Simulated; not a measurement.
Total energies of GeH3(NHEt) (C₂H₉GeN) from the program at r2SCAN-D4/def2-TZVP, gas phase (1 Eh = 27.2114 eV = 2625.5 kJ/mol). The reference geometry is relaxed at r2SCAN-D4/def2-SVP.

| state | geometry | energy (Eh) |
| --- | --- | --- |
| charge 0 singlet | reference | -2213.33322 |
| charge 1 doublet | reference | -2213.01955 |
| free Ge atom (triplet) | – | -2076.90335 |
| free H atom (doublet) | – | -0.49993 |
| free N atom (quartet) | – | -54.58101 |
| free C atom (triplet) | – | -37.83292 |

Task: Work out the vertical ionisation energy to the doublet.

Result: E(charge 1 doublet) − E(charge 0 singlet) = -2213.01955 − (-2213.33322) = 0.31367 Eh = 8.54 eV. For comparison, −ε of the highest occupied level is 5.54 eV at this level, 3.00 eV less.

Task: What is the binding energy per atom against free atoms?

Result: Atoms: 1 × (-2076.90335) + 9 × (-0.49993) + 1 × (-54.58101) + 2 × (-37.83292) = -2211.64957 Eh. Binding: -2211.64957 − (-2213.33322) = 1.68365 Eh = 45.81 eV, or 3.52 eV for each of 13 atoms (no zero-point energy, no counterpoise term).

Run times: of two timed runs behind this (r2SCAN-D4/def2-TZVP single point; inputs of 13 atoms), the shorter took 1.4 s of wall time and the longer 3.2 s, on 4 threads of Intel Xeon 6975P-C. The hosts were shared with other jobs. The program was a development build.
